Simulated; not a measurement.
cis-Ru(SiMe3)2(CO)4 (C₁₀H₁₈O₄RuSi₂). Total charge 0; singlet. Geometry PBE-D4/def2-SVP, basis def2-TZVP.

```xyz
35

C     0.866    2.834    0.258
C     3.370    1.187   -0.386
C     0.929    0.947   -2.174
C     0.061   -2.339    2.240
C    -1.607   -1.862   -1.631
C    -2.914   -1.792    1.136
C    -2.407    0.817   -0.337
C     2.383   -0.618    2.100
C    -0.278    0.551    2.154
C     1.297   -1.786   -0.337
O    -0.286   -3.256    2.856
O     3.392   -0.497    2.657
O    -0.872    1.383    2.704
O     1.668   -2.341   -1.288
Ru    0.680   -0.825    1.210
Si    1.469    1.143   -0.361
Si   -1.669   -0.902    0.008
H     1.257    3.623   -0.420
H     1.237    3.049    1.280
H    -0.239    2.913    0.272
H     3.798    1.414    0.611
H     3.796    0.222   -0.728
H     3.711    1.977   -1.089
H     1.340    0.023   -2.627
H    -0.171    0.933   -2.303
H     1.325    1.810   -2.750
H    -2.628   -1.881   -2.069
H    -1.284   -2.911   -1.474
H    -0.925   -1.401   -2.371
H    -2.639   -2.851    1.310
H    -3.000   -1.294    2.124
H    -3.918   -1.776    0.660
H    -2.591    1.378    0.601
H    -1.769    1.444   -0.990
H    -3.385    0.683   -0.847
```

```csv
run,HOMO (eV),LUMO (eV)
A,-7.12,-1.07
B,-6.74,-1.53
C,-6.38,-1.90
D,-6.16,-2.07
```

In the def2 sets Ru takes a core potential; there is no spin–orbit coupling. Single mean-field runs in def2-TZVP are fitted with def2-universal-jkfit.

Problem. The runs used PBE, PBE0, r2SCAN, r2SCANh. Estimate which is which.

Solution. A PBE0 (25 % exact exchange); B r2SCANh (10 % exact exchange); C r2SCAN (0 % exact exchange); D PBE (0 % exact exchange). Exact exchange lowers occupied and raises empty levels; among semilocal functionals meta-GGAs tend to open the gap a little, and such runs are hard to tell apart. The gap grows from 4.09 eV (PBE) to 6.05 eV (PBE0).

Time and hardware: 4 timed runs behind this (inputs of 35 atoms) needed 5.5 to 6 s of wall time each, on one NVIDIA H100 GPU, with 2 threads of AMD EPYC 7R13. Among them: PBE-D4/def2-TZVP single point, 5.5 s. Launch command: `dft run in.yaml --threads 2 --pin off --events-out ev --progress --plain --max-ram 22528MiB --backend cuda --devices 0, --max-vram 18GiB`. The hosts and some GPUs were shared, and the program was a development build.
